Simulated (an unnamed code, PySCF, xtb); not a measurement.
Pulling on the Mg1–H2 bond in BrHMg (SMILES [MgH][Br]) (multiplicity 1 held, fragments rigid). Energies count from the point at 1.681 Å.
Geometry at that point (charge 0, multiplicity 1):
```xyz
3

Mg     0.00000     0.00000    -1.67668
H      0.00000     0.00000    -3.35774
Br     0.00000     0.00000     0.67080
```

```
level                                      energy at R = 5.379 Å (kJ/mol)  cost
-----------------------------------------  ------------------------------  ----
GFN2-xTB                                                            348.8     -
R-HF/3-21G                                                          601.7     -
U-HF/LANL2DZ                                                        205.3     -
R-HF/def2-TZVPPD                                                    557.5     -
U-HF/def2-TZVPPD                                                    208.7     -
R-PBE/def2-TZVPPD                                                   384.5    ×1
R-r2SCAN/def2-TZVPPD                                                419.2    ×2
U-B3LYP/LANL2DZ                                                     296.6     -
R-B3LYP/def2-TZVPPD                                                 425.9  ×0.8
U-B3LYP/def2-TZVPPD                                                 296.3     -
R-wB97X-V/def2-TZVPPD                                               533.2    ×3
U-wB97X-V/def2-TZVPPD                                               303.1     -
U-SCS-MP2/def2-TZVPPD                                               290.3     -
R-CCSD(T)/def2-TZVPPD                                               272.7    ×4
U-CCSD(T)/def2-TZVPPD                                               294.4     -
CASSCF(2,2)/def2-TZVPPD                                             251.1     -
SC-NEVPT2 on CASSCF(2,2)/def2-TZVPPD                                276.3     -
FIC-NEVPT4(SD) on CASSCF(2,2)/def2-TZVPPD                           291.3     -
FIC-MRCISD on CASSCF(2,2)/def2-TZVPPD                               288.3     -
FIC-MRCISD+Q on CASSCF(2,2)/def2-TZVPPD                             294.2     -
```

The rows run from 205.3 (U-HF/LANL2DZ) to 601.7 kJ/mol (R-HF/3-21G). Coupled cluster on a closed-shell reference breaks down at so long a bond, so the 272.7 kJ/mol of R-CCSD(T), below U-CCSD(T) (294.4) and FIC-MRCISD+Q (294.2), is a failure of the method and not the bond's true energy.

Restricted levels (R-, RO-) in cc, def2 and unpolarised 6-31G sets keep to the state of the molecule at rest. U- levels take the lowest unrestricted solution at each point, which mixes spins at long bonds. Active spaces are followed from a long bond inwards. Curves can end on different states.

Frozen-core correlation. Filled d and f shells under p-block atoms count as core. Rows in 3-21G, LANL2DZ carry no dispersion term and start afresh at each structure; the Pople sets are all-electron and without relativity. LANL2DZ brings its own core potentials from Na on.

Doubts at one or more of the structures used: a restricted determinant that unrestricted orbitals would lower (R-HF/3-21G, R-HF/def2-TZVPPD, R-PBE/def2-TZVPPD, R-r2SCAN/def2-TZVPPD, R-B3LYP/def2-TZVPPD, R-wB97X-V/def2-TZVPPD, R-CCSD(T)/def2-TZVPPD); a spin-contaminated determinant (U-HF/LANL2DZ, U-HF/def2-TZVPPD, U-B3LYP/LANL2DZ, U-B3LYP/def2-TZVPPD, U-wB97X-V/def2-TZVPPD, U-SCS-MP2/def2-TZVPPD, U-CCSD(T)/def2-TZVPPD); other coupled-cluster roots lie near (R-CCSD(T)/def2-TZVPPD); T1 above 0.05 (R-CCSD(T)/def2-TZVPPD).

Run with the unnamed code (Gaussian orbitals); PySCF for 3-21G rows, LANL2DZ rows; xtb for the GFN methods. Values without a source in brackets are computed. The GFN methods have no spin term and hold the electronic entropy of 300 K.

Costs are rough ratios of core time to R-PBE/def2-TZVPPD (about 2.2 s over the structures, on one shared machine); a dash marks a level with no comparable run of its own.

The unnamed code is a program for electronic structure.
